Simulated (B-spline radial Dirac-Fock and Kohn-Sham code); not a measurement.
**No⁵⁺: non-radiative channels of the 1s vacancy**

System: the No⁵⁺ ion, configuration [Rn] 5f11.

The run's input, task.json:

```json
{"items": [{
  "Z": 102,
  "q": 5,
  "cfg": [[1, 0, 2], [2, 0, 2], [2, 1, 6], [3, 0, 2], [3, 1, 6], [3, 2, 10], [4, 0, 2], [4, 1, 6], [4, 2, 10], [4, 3, 14], [5, 0, 2], [5, 1, 6], [5, 2, 10], [5, 3, 11], [6, 0, 2], [6, 1, 6]],
  "A": 259,
  "rrms": 5.8989,
  "do": ["binding", "quiet", "decay"],
  "holes": ["K", "L1", "L2", "L3", "M1", "M2", "M3", "M4", "M5", "N1", "N2", "N3", "N4", "N5", "N6", "N7"]
}]}
```

Command: `python xray_run.py task.json out`

These are calculated numbers from a radial atomic solver; the model is one-electron (LDA, Dirac) transition rates at Dirac-Fock energies. Kinetic energies are configuration averages from the vacuum level; the two-hole energies are estimated from single-hole states. The rates lack the Breit term, which in heavy atoms raises K-L1L1 and K-L1L2.

```
transition  kinetic energy (eV)  width (meV)  share (%)
    K-L1L1              90273.5          290       11.4
    K-L1L2              91247.9          503       19.8
    K-L2L2              92096.8         23.8        0.9
    K-L1L3              97715.7          191        7.5
    K-L2L3              98614.8          397       15.7
    K-L3L3             105068.2          107        4.2
    K-L1M1             112055.5          121        4.8
    K-L1M2             112476.7          120        4.7
    K-L2M1             113014.1         84.0        3.3
    K-L1M3             114032.3         49.5        2.0
    K-L2M3             114997.9         87.6        3.5
    K-L1N1             117717.1         33.3        1.3
    K-L1N2             117920.2         33.2        1.3
    K-L3M1             119429.8         30.1        1.2
    K-L3M2             119858.5         71.3        2.8
    K-L3M3             121417.3         47.1        1.9
```

The listed channels hold 86 % of the non-radiative rate. Summed by principal shells, of 2.54 eV in all: KLL 59.6 %, KLM 26.0 %, KLN 7.1 %, KMM 2.7 %, KLO 1.9 %, KMN 1.5 %.
